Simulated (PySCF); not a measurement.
Frontier levels across methods

C3H3F3O2.
Cartesian coordinates in Å at the PBE0-D3(BJ)/def2-SVP level; atoms count from 1:
```
atom  x, y, z in Å
C1    -1.830    0.145    0.548
O2    -0.470    0.528    0.387
C3     0.353   -0.415   -0.037
O4     0.066   -1.544   -0.303
C5     1.782    0.151   -0.135
F6     1.812    1.216   -0.931
F7     2.209    0.518    1.071
F8     2.604   -0.764   -0.616
H9    -1.917   -0.654    1.298
H10   -2.362    1.042    0.882
H11   -2.244   -0.216   -0.404
```

Basis pcSseg-1 throughout (PySCF), one geometry. The structure is a single PBE0-D3(BJ)/def2-SVP conformer in the gas phase; no vibrational or solvent corrections.

How do the orbital energies, the gap and the dipole change with the method?

```json
{"method": "BLYP", "kind": "GGA", "HOMO (eV)": "-7.06", "LUMO (eV)": "-1.76", "gap (eV)": "5.30", "μ (D)": "2.84", "SCF cycles": "15"}
{"method": "B97-D", "kind": "GGA", "HOMO (eV)": "-7.23", "LUMO (eV)": "-1.85", "gap (eV)": "5.39", "μ (D)": "2.87", "SCF cycles": "16"}
{"method": "BP86", "kind": "GGA", "HOMO (eV)": "-7.31", "LUMO (eV)": "-2.00", "gap (eV)": "5.31", "μ (D)": "2.87", "SCF cycles": "15"}
{"method": "PBE0", "kind": "global hybrid", "HOMO (eV)": "-9.00", "LUMO (eV)": "-0.85", "gap (eV)": "8.16", "μ (D)": "2.94", "SCF cycles": "15"}
{"method": "CAM-B3LYP", "kind": "range-separated hybrid", "HOMO (eV)": "-10.51", "LUMO (eV)": "0.38", "gap (eV)": "10.89", "μ (D)": "2.96", "SCF cycles": "14"}
{"method": "wB97X-D", "kind": "range-separated hybrid", "HOMO (eV)": "-11.00", "LUMO (eV)": "1.01", "gap (eV)": "12.01", "μ (D)": "2.98", "SCF cycles": "14"}
{"method": "LC-wPBE", "kind": "range-separated hybrid", "HOMO (eV)": "-11.82", "LUMO (eV)": "1.66", "gap (eV)": "13.48", "μ (D)": "2.95", "SCF cycles": "14"}
```

The HOMO spans 4.76 eV, from BLYP down to LC-wPBE, and the gap runs from 5.30 eV (BLYP) to 13.48 eV (LC-wPBE). The dipole ranges from 2.84 D (BLYP) to 2.98 D (wB97X-D). This basis has no diffuse functions.

The vertical ΔSCF ionisation energy at CAM-B3LYP/def2-SVPD is 11.72 eV; −ε(HOMO) comes closest to it with LC-wPBE (11.82 eV).

Time and hardware: 8 timed runs behind this (inputs of 11 atoms) took 11 s to 2.1 min of wall time each (median 22 s), on one thread (processor not recorded). For example: PBE0/pcSseg-1 NMR shielding, 11 s; BP86/pcSseg-1 NMR shielding, 17 s; B97-D/pcSseg-1 NMR shielding, 21 s; wB97X-D/pcSseg-1 NMR shielding, 22 s; LC-wPBE/pcSseg-1 NMR shielding, 28 s; TDDFT CAM-B3LYP/def2-SVPD, 2.1 min. Each time covers all that its run computed.
